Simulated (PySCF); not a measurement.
Structure from NMR data

Molecular formula: C₁₀H₁₄O. Simulated spectra:

¹H NMR (300 MHz, computed): δ 9.48 (s, 1H), 6.53 (m, 1H), 2.80 (td, J = 6.2, 1.2 Hz, 1H), 2.60 (m, 1H), 2.52 (m, 1H), 2.43 (dt, J = 10.2, 6.4 Hz, 1H), 1.81 (m, 1H), 1.33 (s, 3H), 0.87 (d, J = 10.2 Hz, 1H), 0.71 (s, 3H).

¹³C{¹H} NMR (computed): δ 192.1 (CH), 159.9 (C), 155.5 (CH), 41.5 (CH), 37.8 (CH), 37.1 (C), 36.2 (CH2), 32.3 (CH2), 26.8 (CH3), 21.6 (CH3).

- GIAO PBE0/pcSseg-1 shieldings
- geometry from PBE0-D3(BJ)/def2-SVP
- B3LYP/pcJ-1 coupling constants (without the spin–dipole term)
- code: PySCF
- non-relativistic Hamiltonian, one averaged value for each set of equivalent atoms, isolated molecule, a single conformation

Chemical shifts δ = σref − σ; ¹H (σ = 31.27 ppm), ¹³C (σ = 184.41 ppm) vs TMS, all at this level.

Q: Deduce the structure.

A: 
1. The formula gives 4 degrees of unsaturation (2 rings in the answer).
2. 10 carbon signals for 10 carbons: no two carbons are equivalent.
3. Carbon types of the structure: 2 × C, 4 × CH, 2 × CH2, 2 × CH3, which accounts for all hydrogens.
4. δC 192.1: aldehyde carbonyl carbon; low-lying n→π* states of the double bond to the heteroatom give a large paramagnetic term (-249 ppm).
5. δC 159.9: α carbon of a C=C–C=O unit; as expected for a trigonal carbon in a double bond.
6. δC 155.5: β carbon of a C=C–C=O unit; conjugation with the carbonyl draws π density from the β position.
7. δC 41.5: sp3 CH in a ring; aliphatic region, no heteroatom directly attached.
8. δC 37.8: allylic sp3 CH; saturated and bonded to C and H only.
9. δH 9.48: hydrogen on an aldehyde carbonyl carbon; the C=O anisotropy and electron withdrawal place aldehyde protons far downfield.
10. δH 2.80: hydrogen on an allylic sp3 CH; allylic position.
11. The protons at 2.43 and 0.87 share a coupling of 10.2 Hz (geminal).
12. The protons at 2.80 and 2.43 share a coupling of 6.2 Hz (vicinal).

The compound is `InChI=1S/C10H14O/c1-10(2)8-4-3-7(6-11)9(10)5-8/h3,6,8-9H,4-5H2,1-2H3/t8-,9-/m1/s1`.

The shifts were computed for this structure.

Multiplet labels drop couplings under 1 Hz and merge nearly equal ones. Unscaled 3J(H,H) at this level run about 10 % above measured values. Shifts are as computed. Against solution values, carbons near 30 ppm lie about +2 ppm off and those near 130 ppm about +5 ppm. Of 1211 compounds with measured shifts, 218 miss one by over three times the rms of a fit or turn the order of signals round; such compounds aren't used in these exercises.

Wall time of the runs with 25 atoms in the input: PBE0/pcSseg-1 NMR shielding, 64 s; B3LYP/pcJ-1 indirect spin-spin coupling, 3.6 min. They ran on one thread of Intel Xeon Platinum 8488C. The times give a sense of scale, and aren't a controlled comparison. The hosts were shared, so the times are rough.
